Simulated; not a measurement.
One change: `CC[BH][AlH][CH3]` becomes `BCBCC`.

PBE0-D4/def2-TZVP geometries, multiplicity 1. Each molecule was computed in one conformer, which needn't be the lowest.

```tsv
property	`CC[BH][AlH][CH3]`
HOMO energy (B3LYP/def2-TZVPP) / eV	-6.56
HOMO–LUMO gap (B3LYP/def2-TZVPP) / eV	4.76
HOMO energy (PBE/def2-TZVPP) / eV	-5.57
LUMO energy (PBE0/def2-TZVPP) / eV	-1.62
HOMO–LUMO gap (ωB97M-V/def2-TZVPP) / eV	9.12
HOMO energy (ωB97M-V/def2-TZVPP) / eV	-8.86
```

(1) Give the same properties after the change, and the shifts. (Best estimate.)

Answers

(1) The calculation gave: 
```json
{"property": "HOMO energy (B3LYP/def2-TZVPP) / eV", "`BCBCC`": "-8.29", "shift": "-1.73"}
{"property": "HOMO–LUMO gap (B3LYP/def2-TZVPP) / eV", "`BCBCC`": "6.45", "shift": "1.69"}
{"property": "HOMO energy (PBE/def2-TZVPP) / eV", "`BCBCC`": "-7.15", "shift": "-1.58"}
{"property": "LUMO energy (PBE0/def2-TZVPP) / eV", "`BCBCC`": "-1.62", "shift": "0.00"}
{"property": "HOMO–LUMO gap (ωB97M-V/def2-TZVPP) / eV", "`BCBCC`": "11.07", "shift": "1.95"}
{"property": "HOMO energy (ωB97M-V/def2-TZVPP) / eV", "`BCBCC`": "-10.78", "shift": "-1.92"}
```

B3LYP here is the variant with VWN-RPA as its local correlation; programs differ in this.

Positive LUMOs are unbound, so they and the gaps depend on the basis.

Wall-clock times of runs on species here (15 atoms): PBE0-D4/def2-TZVPP single point (2 runs), 3.3 to 4.1 s each; wB97M-V/def2-TZVPP single point (2 runs), 13 to 18 s each; PBE0-D4/def2-TZVP relaxation (2 runs), 45 to 93 s each. They ran on 4 threads of Arm Neoverse V1. The hosts were shared, so the times are rough. The program was a development build.
